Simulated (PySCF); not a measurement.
PySCF input for CHAlFNO, SMILES O=C=[N][AlH][F], ωB97X/def2-TZVP. Geometry optimised at B3LYP-D3(BJ)/def2-SVP. Other conformers were not sampled.

```python
import numpy as np
from pyscf import gto, scf, dft, lo
from pyscf.data import radii
from pyscf.prop.polarizability import rks as pol

mol = gto.M(
    atom='''
    Al    0.49244108   -1.19907247    0.00000000
    F    -0.83594900   -2.19547373   -0.00000000
    H     1.92592933   -1.81254019   -0.00000001
    N     0.19996779    0.54373383   -0.00000000
    C    -0.03253706    1.72555674    0.00000001
    O    -0.25108432    2.87503357   -0.00000000
    ''',
    basis='def2-TZVP',
    charge=0,
    spin=0,
    symmetry=True,
    max_memory=1600,
    verbose=4,
)
mf = dft.RKS(mol, xc='wb97x').density_fit(auxbasis='def2-universal-jkfit')
mf.grids.level = 3
mf.conv_tol = 1e-10
mf.max_cycle = 100
mf.kernel()
mf.analyze()

dm = mf.make_rdm1()
dma, dmb = (dm[0], dm[1]) if dm.ndim == 3 else (dm / 2, dm / 2)
S, Zs, sl = mol.intor('int1e_ovlp'), mol.atom_charges(), mol.aoslice_by_atom()[:, 2:]
def atom_sum(d, blocks=sl):
    return np.array([d[p0:p1].sum() for p0, p1 in blocks])
pop = {'Mulliken': (atom_sum(np.diag(dma @ S)), atom_sum(np.diag(dmb @ S)))}
for name, c in (('lowdin', lo.orth_ao(mol, 'lowdin', pre_orth_ao=None)), ('meta_lowdin', lo.orth_ao(mol, 'meta_lowdin'))):
    c = S @ c
    pop[name] = (atom_sum(np.diag(c.T @ dma @ c)), atom_sum(np.diag(c.T @ dmb @ c)))
orbo = mf.mo_coeff[:, mf.mo_occ > 0]
c = S @ lo.vec_lowdin(lo.iao.iao(mol, orbo), S)
ref = lo.iao.reference_mol(mol).aoslice_by_atom()[:, 2:]
pop['IAO'] = (atom_sum(np.diag(c.T @ dma @ c), ref), atom_sum(np.diag(c.T @ dmb @ c), ref))
for name, (a, b) in pop.items():
    print(name, 'charges', (Zs - a - b).round(4), 'spin', (a - b).round(4))
PS, RS = (dma + dmb) @ S, (dma - dmb) @ S
mayer = np.array([[(PS[a:b, c:d] * PS[c:d, a:b].T + RS[a:b, c:d] * RS[c:d, a:b].T).sum() for c, d in sl] for a, b in sl])
c = S @ lo.orth_ao(mol, 'lowdin', pre_orth_ao=None)
wa, wb = c.T @ dma @ c, c.T @ dmb @ c
wiberg = np.array([[2 * (wa[a:b, e:f]**2 + wb[a:b, e:f]**2).sum() for e, f in sl] for a, b in sl])
for i in range(mol.natm):
    for j in range(i):
        if max(mayer[i, j], wiberg[i, j]) > 0.1:
            print(f'bond order {mol.atom_symbol(j)}{j + 1}-{mol.atom_symbol(i)}{i + 1}: Mayer {mayer[i, j]:.3f}, Wiberg (Lowdin) {wiberg[i, j]:.3f}')
# multipoles about the centre of nuclear charge
Zn = np.array([gto.charge(mol.atom_pure_symbol(i)) for i in range(mol.natm)])
O = Zn @ mol.atom_coords() / Zn.sum()
R = mol.atom_coords() - O
with mol.with_common_orig(O):
    r, rr = mol.intor('int1e_r'), mol.intor('int1e_rr').reshape(3, 3, mol.nao, mol.nao)
dip = (Zs @ R - np.einsum('xij,ij->x', r, dma + dmb)) * 2.541746473
q2 = np.einsum('a,ax,ay->xy', Zs, R, R) - np.einsum('xyij,ij->xy', rr, dma + dmb)
quad = (1.5 * q2 - 0.5 * np.trace(q2) * np.eye(3)) * 1.3450342
print('dipole / D', dip.round(4), 'traceless quadrupole (Buckingham) / D A', quad.round(4))
# charges fitted to the electrostatic potential on shells of 1.4 to 2.0 van der Waals radii
rv = radii.VDW[Zn]
leb = dft.LebedevGrid.MakeAngularGrid(50)[:, :3]
pts = np.vstack([p for s in (1.4, 1.6, 1.8, 2.0) for i in range(mol.natm) for p in [mol.atom_coord(i) + s * rv[i] * leb]
                 for p in [p[(np.linalg.norm(p[:, None] - mol.atom_coords(), axis=2) >= s * rv - 1e-6).all(1)]]])
A = 1 / np.linalg.norm(pts[:, None] - mol.atom_coords(), axis=2)
V = A @ Zs - np.hstack([np.einsum('gij,ij->g', mol.intor('int1e_grids', grids=p), dma + dmb) for p in np.array_split(pts, 40)])
n = mol.natm
esp = np.linalg.solve(np.block([[A.T @ A, np.ones((n, 1))], [np.ones((1, n)), np.zeros((1, 1))]]), np.r_[A.T @ V, mol.charge])[:n]
print('ESP charges', esp.round(4))
p = pol.Polarizability(mf)
p.max_cycle_cphf = 60
try:
    alpha = p.polarizability()
except RuntimeError as err:
    print('polarisability failed:', err)
```

Output:

```
PySCF version 2.14.0

[INPUT] verbose = 4
[INPUT] num. atoms = 6
[INPUT] num. electrons = 44
[INPUT] charge = 0
[INPUT] spin (= nelec alpha-beta = 2S) = 0
[INPUT] symmetry True subgroup None
[INPUT] Mole.unit = angstrom
[INPUT] Symbol           X                Y                Z      unit          X                Y                Z       unit  Magmom
[INPUT]  1 Al     0.492441080000  -1.199072470000   0.000000000000 AA    0.930578773685  -2.265918571806   0.000000000000 Bohr   0.0
[INPUT]  2 F     -0.835949000000  -2.195473730000   0.000000000000 AA   -1.579714664104  -4.148844063377   0.000000000000 Bohr   0.0
[INPUT]  3 H      1.925929330000  -1.812540190000  -0.000000010000 AA    3.639478968967  -3.425204548867  -0.000000018897 Bohr   0.0
[INPUT]  4 N      0.199967790000   0.543733830000   0.000000000000 AA    0.377884356835   1.027508023361   0.000000000000 Bohr   0.0
[INPUT]  5 C     -0.032537060000   1.725556740000   0.000000010000 AA   -0.061486132299   3.260829650997   0.000000018897 Bohr   0.0
[INPUT]  6 O     -0.251084320000   2.875033570000   0.000000000000 AA   -0.474480598973   5.433026046231   0.000000000000 Bohr   0.0

nuclear repulsion = 179.336091172391
point group symmetry = Cs
symmetry origin: [-8.58966454e-10 -2.57689886e-09  2.14741605e-09]
symmetry axis x: [ 1.00000000e+00  1.69054064e-10 -1.52145655e-09]
symmetry axis y: [ 1.69054063e-10 -1.00000000e+00 -8.03459754e-10]
symmetry axis z: [ 1.52145655e-09 -8.03459809e-10  1.00000000e+00]
num. orbitals of irrep A' = 114
num. orbitals of irrep A" = 53
number of shells = 61
number of NR pGTOs = 255
number of NR cGTOs = 167
basis = def2-TZVP
ecp = {}


[settings echo left out]
init E= -511.548298308497
HOMO (A') = -0.369046419229771  LUMO (A') = -0.0214161228358734  gap/eV = 9.45950
cycle= 1 E= -510.963140266458  delta_E= 0.585  |g|= 0.968  |ddm|= 2.34
HOMO (A') = -0.353495830455382  LUMO (A") = 0.00510243365803476  gap/eV = 9.75796
cycle= 2 E= -510.892683977101  delta_E= 0.0705  |g|= 1.28  |ddm|= 0.983
HOMO (A') = -0.410384898135838  LUMO (A") = 0.0156904481490869  gap/eV = 11.59410
cycle= 3 E= -511.137383526244  delta_E= -0.245  |g|= 0.125  |ddm|= 0.516
HOMO (A') = -0.418591913840858  LUMO (A") = 0.0172051244949767  gap/eV = 11.85864
cycle= 4 E= -511.139659546916  delta_E= -0.00228  |g|= 0.0683  |ddm|= 0.0876
HOMO (A') = -0.416165660896393  LUMO (A") = 0.0216382198115976  gap/eV = 11.91325
cycle= 5 E= -511.140604389078  delta_E= -0.000945  |g|= 0.00975  |ddm|= 0.0438
HOMO (A') = -0.415556795417834  LUMO (A") = 0.0213902806602118  gap/eV = 11.88994
cycle= 6 E= -511.140626964206  delta_E= -2.26e-05  |g|= 0.00505  |ddm|= 0.0105
HOMO (A') = -0.416000300898117  LUMO (A") = 0.0213078374312943  gap/eV = 11.89976
cycle= 7 E= -511.140631132461  delta_E= -4.17e-06  |g|= 0.00124  |ddm|= 0.00312
HOMO (A') = -0.416003241736753  LUMO (A") = 0.0213125666438412  gap/eV = 11.89997
cycle= 8 E= -511.140631621996  delta_E= -4.9e-07  |g|= 0.000376  |ddm|= 0.00146
HOMO (A') = -0.415992697441069  LUMO (A") = 0.0213030292415599  gap/eV = 11.89942
cycle= 9 E= -511.140631689451  delta_E= -6.75e-08  |g|= 0.000101  |ddm|= 0.000524
HOMO (A') = -0.416011252775509  LUMO (A") = 0.0213051462871974  gap/eV = 11.89999
cycle= 10 E= -511.14063169906  delta_E= -9.61e-09  |g|= 3.71e-05  |ddm|= 0.000176
HOMO (A') = -0.416006599461908  LUMO (A") = 0.0213073876587213  gap/eV = 11.89992
cycle= 11 E= -511.140631700776  delta_E= -1.72e-09  |g|= 1.78e-05  |ddm|= 8.03e-05
HOMO (A') = -0.416008557247103  LUMO (A") = 0.0213071019497413  gap/eV = 11.89997
cycle= 12 E= -511.140631700944  delta_E= -1.68e-10  |g|= 5.57e-06  |ddm|= 2.31e-05
HOMO (A') = -0.416008846166724  LUMO (A") = 0.0213070974009479  gap/eV = 11.89997
cycle= 13 E= -511.14063170096  delta_E= -1.65e-11  |g|= 1.66e-06  |ddm|= 9.41e-06
HOMO (A') = -0.416008506211724  LUMO (A") = 0.0213071470746939  gap/eV = 11.89997
Extra cycle  E= -511.140631700962  delta_E= -1.93e-12  |g|= 1.8e-06  |ddm|= 2.08e-06
converged SCF energy = -511.140631700962
**** SCF Summaries ****
Total Energy =                        -511.140631700961990
Nuclear Repulsion Energy =             179.336091172391292
One-electron Energy =                -1062.790070040892260
Two-electron Energy =                  372.313347167538950
Two-electron Coulomb Energy =          422.763938905558916
DFT Exchange-Correlation Energy =      -50.450591738019959
HOMO-LUMO gap [eV] =                    11.899965054165190
Wave-function symmetry = A'
occupancy for each irrep:     A'   A"
                              18    4
**** MO energy ****
MO #1 (A' #1), energy= -56.0864121374721 occ= 2
MO #2 (A' #2), energy= -24.7124657687761 occ= 2
MO #3 (A' #3), energy= -19.2472719385153 occ= 2
MO #4 (A' #4), energy= -14.4101115148931 occ= 2
MO #5 (A' #5), energy= -10.4069023658889 occ= 2
MO #6 (A' #6), energy= -4.28410965615509 occ= 2
MO #7 (A" #1), energy= -2.83893307615349 occ= 2
MO #8 (A' #7), energy= -2.83199685623734 occ= 2
MO #9 (A' #8), energy= -2.8299667051568 occ= 2
[...]
MO #151 (A' #101), energy= 6.99392831377541 occ= 0
MO #152 (A' #102), energy= 6.99851660518818 occ= 0
MO #153 (A' #103), energy= 7.20181836260682 occ= 0
MO #154 (A' #104), energy= 7.3408333562667 occ= 0
MO #155 (A' #105), energy= 7.91982145165665 occ= 0
MO #156 (A" #51), energy= 8.41676322148373 occ= 0
MO #157 (A' #106), energy= 8.45951178616971 occ= 0
MO #158 (A" #52), energy= 8.60423271253922 occ= 0
MO #159 (A' #107), energy= 8.68154090221532 occ= 0
MO #160 (A' #108), energy= 8.75680541403666 occ= 0
MO #161 (A" #53), energy= 9.264895834394 occ= 0
MO #162 (A' #109), energy= 9.52885452373488 occ= 0
MO #163 (A' #110), energy= 9.84744090865841 occ= 0
MO #164 (A' #111), energy= 23.9936862992719 occ= 0
MO #165 (A' #112), energy= 32.7023069030517 occ= 0
MO #166 (A' #113), energy= 44.1744069846397 occ= 0
MO #167 (A' #114), energy= 56.8082409048664 occ= 0
 ** Mulliken pop on meta-lowdin orthogonal AOs  **
 ** Mulliken pop  **
pop of  0 Al 1s           1.99997
pop of  0 Al 2s           1.99939
pop of  0 Al 3s           0.73498
pop of  0 Al 4s           0.00668
pop of  0 Al 5s           0.00021
pop of  0 Al 2px          1.99987
pop of  0 Al 2py          1.99985
pop of  0 Al 2pz          1.99982
pop of  0 Al 3px          0.52021
pop of  0 Al 3py          0.41322
pop of  0 Al 3pz          0.18018
pop of  0 Al 4px          0.01361
pop of  0 Al 4py          0.00856
pop of  0 Al 4pz          0.00152
pop of  0 Al 5px          0.00093
pop of  0 Al 5py          0.00049
pop of  0 Al 5pz          0.00020
pop of  0 Al 6px          0.00049
pop of  0 Al 6py          0.00069
pop of  0 Al 6pz          0.00004
pop of  0 Al 3dxy         0.00924
pop of  0 Al 3dyz         0.01098
pop of  0 Al 3dz^2        0.00222
pop of  0 Al 3dxz         0.00611
pop of  0 Al 3dx2-y2      0.01168
pop of  0 Al 4dxy         0.00239
pop of  0 Al 4dyz         0.00029
pop of  0 Al 4dz^2        0.00064
pop of  0 Al 4dxz         0.00020
pop of  0 Al 4dx2-y2      0.00179
pop of  0 Al 4f-3         0.00067
pop of  0 Al 4f-2         0.00034
pop of  0 Al 4f-1         0.00035
pop of  0 Al 4f+0         0.00043
pop of  0 Al 4f+1         0.00034
pop of  0 Al 4f+2         0.00012
pop of  0 Al 4f+3         0.00091
pop of  1 F 1s            1.99997
pop of  1 F 2s            1.83284
pop of  1 F 3s            0.00134
pop of  1 F 4s            0.00022
pop of  1 F 5s            0.00003
pop of  1 F 2px           1.88769
pop of  1 F 2py           1.90124
pop of  1 F 2pz           1.90004
pop of  1 F 3px           0.00157
pop of  1 F 3py           0.00147
pop of  1 F 3pz           0.00157
pop of  1 F 4px           0.00074
pop of  1 F 4py           0.00058
pop of  1 F 4pz           0.00015
pop of  1 F 3dxy          0.00286
pop of  1 F 3dyz          0.00059
pop of  1 F 3dz^2         0.00091
pop of  1 F 3dxz          0.00107
pop of  1 F 3dx2-y2       0.00155
pop of  1 F 4dxy          0.00055
pop of  1 F 4dyz          0.00010
pop of  1 F 4dz^2         0.00017
pop of  1 F 4dxz          0.00018
pop of  1 F 4dx2-y2       0.00026
pop of  1 F 4f-3          0.00006
pop of  1 F 4f-2          0.00002
pop of  1 F 4f-1          0.00001
pop of  1 F 4f+0          0.00001
pop of  1 F 4f+1          0.00002
pop of  1 F 4f+2          0.00000
pop of  1 F 4f+3          0.00004
pop of  2 H 1s            1.14058
pop of  2 H 2s            0.00175
pop of  2 H 3s            0.00111
pop of  2 H 2px           0.00381
pop of  2 H 2py           0.00080
pop of  2 H 2pz           0.00004
pop of  3 N 1s            1.99993
pop of  3 N 2s            1.29309
pop of  3 N 3s            0.00508
pop of  3 N 4s            0.00157
pop of  3 N 5s            0.00024
pop of  3 N 2px           1.45720
pop of  3 N 2py           1.30646
pop of  3 N 2pz           1.45772
pop of  3 N 3px           0.00650
pop of  3 N 3py           0.00264
pop of  3 N 3pz           0.00675
pop of  3 N 4px           0.00024
pop of  3 N 4py           0.00223
pop of  3 N 4pz           0.00007
pop of  3 N 3dxy          0.00113
pop of  3 N 3dyz          0.00031
pop of  3 N 3dz^2         0.00133
pop of  3 N 3dxz          0.00004
pop of  3 N 3dx2-y2       0.00376
pop of  3 N 4dxy          0.00031
pop of  3 N 4dyz          0.00030
pop of  3 N 4dz^2         0.00012
pop of  3 N 4dxz          0.00002
pop of  3 N 4dx2-y2       0.00043
pop of  3 N 4f-3          0.00104
pop of  3 N 4f-2          0.00007
pop of  3 N 4f-1          0.00060
pop of  3 N 4f+0          0.00031
pop of  3 N 4f+1          0.00006
pop of  3 N 4f+2          0.00047
pop of  3 N 4f+3          0.00087
pop of  4 C 1s            1.99991
pop of  4 C 2s            0.80727
pop of  4 C 3s            0.01334
pop of  4 C 4s            0.00154
pop of  4 C 5s            0.00040
pop of  4 C 2px           0.83972
pop of  4 C 2py           0.92825
pop of  4 C 2pz           0.82390
pop of  4 C 3px           0.00531
pop of  4 C 3py           0.01874
pop of  4 C 3pz           0.00459
pop of  4 C 4px           0.00026
pop of  4 C 4py           0.00117
pop of  4 C 4pz           0.00011
pop of  4 C 3dxy          0.00714
pop of  4 C 3dyz          0.00731
pop of  4 C 3dz^2         0.00052
pop of  4 C 3dxz          0.00028
pop of  4 C 3dx2-y2       0.00248
pop of  4 C 4dxy          0.00026
pop of  4 C 4dyz          0.00026
pop of  4 C 4dz^2         0.00008
pop of  4 C 4dxz          0.00001
pop of  4 C 4dx2-y2       0.00022
pop of  4 C 4f-3          0.00260
pop of  4 C 4f-2          0.00013
pop of  4 C 4f-1          0.00177
pop of  4 C 4f+0          0.00057
pop of  4 C 4f+1          0.00016
pop of  4 C 4f+2          0.00083
pop of  4 C 4f+3          0.00193
pop of  5 O 1s            1.99995
pop of  5 O 2s            1.65416
pop of  5 O 3s            0.01039
pop of  5 O 4s            0.00055
pop of  5 O 5s            0.00007
pop of  5 O 2px           1.59654
pop of  5 O 2py           1.48425
pop of  5 O 2pz           1.58334
pop of  5 O 3px           0.00385
pop of  5 O 3py           0.00285
pop of  5 O 3pz           0.00373
pop of  5 O 4px           0.00029
pop of  5 O 4py           0.00039
pop of  5 O 4pz           0.00026
pop of  5 O 3dxy          0.00470
pop of  5 O 3dyz          0.00400
pop of  5 O 3dz^2         0.00273
pop of  5 O 3dxz          0.00015
pop of  5 O 3dx2-y2       0.00765
pop of  5 O 4dxy          0.00024
pop of  5 O 4dyz          0.00018
pop of  5 O 4dz^2         0.00019
pop of  5 O 4dxz          0.00001
pop of  5 O 4dx2-y2       0.00053
pop of  5 O 4f-3          0.00048
pop of  5 O 4f-2          0.00002
pop of  5 O 4f-1          0.00033
pop of  5 O 4f+0          0.00010
pop of  5 O 4f+1          0.00003
pop of  5 O 4f+2          0.00015
pop of  5 O 4f+3          0.00035
 [note: PySCF takes these on meta-Lowdin orbitals]
 ** Mulliken atomic charges  **
charge of    0Al =      1.07035
charge of    1F =     -0.53787
charge of    2H =     -0.14809
charge of    3N =     -0.55090
charge of    4C =      0.52895
charge of    5O =     -0.36245
Dipole moment(X, Y, Z, Debye):  1.44491, -1.04281,  0.00000
Mulliken charges [ 0.6652 -0.3448 -0.0871 -0.4399  0.4717 -0.265 ] spin [0. 0. 0. 0. 0. 0.]
lowdin charges [ 0.218  -0.0295 -0.1075  0.0511 -0.3118  0.1797] spin [0. 0. 0. 0. 0. 0.]
meta_lowdin charges [ 1.0703 -0.5379 -0.1481 -0.5509  0.529  -0.3624] spin [0. 0. 0. 0. 0. 0.]
IAO charges [ 1.2483 -0.5742 -0.2215 -0.649   0.5741 -0.3776] spin [0. 0. 0. 0. 0. 0.]
bond order Al1-F2: Mayer 1.099, Wiberg (Lowdin) 1.703
bond order Al1-H3: Mayer 0.968, Wiberg (Lowdin) 0.948
bond order Al1-N4: Mayer 1.060, Wiberg (Lowdin) 1.280
bond order Al1-C5: Mayer 0.041, Wiberg (Lowdin) 0.318
bond order N4-C5: Mayer 1.940, Wiberg (Lowdin) 2.471
bond order N4-O6: Mayer 0.202, Wiberg (Lowdin) 0.273
bond order C5-O6: Mayer 2.075, Wiberg (Lowdin) 2.846
dipole / D [ 1.4449 -1.0428  0.    ] traceless quadrupole (Buckingham) / D A [[  1.0354  -2.6532   0.    ]
 [ -2.6532 -11.2682   0.    ]
 [  0.       0.      10.2328]]
ESP charges [ 1.1667 -0.4518 -0.2866 -0.7035  0.6511 -0.3759]
Isotropic polarizability 41.3815870108
Polarizability anisotropy 30.7339900519
 [note: both in bohr^3; PySCF takes this anisotropy from the diagonal elements alone and leaves out alpha_xy = -6.40, so it depends on the axes and lies below the rotation-invariant anisotropy]
```

The calculation finished and met its thresholds.

Cost: roughly 50 core-seconds.
